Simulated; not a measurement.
Gas-phase electronic energies from the program, PBE0-D4/def2-TZVP geometries. CBS: MP2 limit from def2 TZ/QZ plus the TZ coupled-cluster correction, frozen cores. This one scheme is used for every species. DFT in def2-TZVPP. B3LYP here is the variant with VWN-RPA as its local correlation; programs differ in this. One conformer a species, not always the lowest.

Reaction (hydrogenolysis of the Si–C bond): `C[C@H](F)[Si@H](F)Cl` + H₂ → `F[SiH2]Cl` + `CCF`

CCSD(T)/CBS gives -36.8 kJ/mol.

Another level gave -43.5 kJ/mol. Which?
A. HF/def2-TZVPP
B. PBE0/def2-TZVPP
C. B3LYP/def2-TZVPP
D. ωB97X-V/def2-TZVPP

B. PBE0 -43.5, ωB97X-V -36.9, HF/def2-TZVPP -69.4, B3LYP -49.4 kJ/mol.

Largest T1 diagnostic among the species: 0.011.

From PBE to PBE0 (25 % exact exchange), in def2-TZVPP and without D4, ΔE moves by −5.7 kJ/mol. The D4 term adds +14.0 kJ/mol with B3LYP and +7.8 kJ/mol with PBE0; it sums over pairs of atoms, weighted by their polarisabilities, and B3LYP, whose exchange is more repulsive, gets the larger term. In def2-TZVPP, CCSD(T) changes the Hartree–Fock value by +30.0 kJ/mol (the triples alone add +5.8 kJ/mol) and MP2 changes it by +33.3 kJ/mol.

CCSD(T)/CBS has its own doubt, a few kJ/mol and more with outer-core shells, so smaller differences from it don't rank the levels.

Wall times of runs on species here (2 to 11 atoms): PBE0-D4/def2-TZVPP single point (4 runs), 0.05 to 3.5 s each on 2 to 4 threads; PBE0-D4/def2-TZVP vibrational analysis (3 runs), 0.15 to 30 s each on 2 threads. They ran on AMD EPYC 7R13 or Arm Neoverse V2 (where recorded). Some hosts were shared, and the program was a development build.
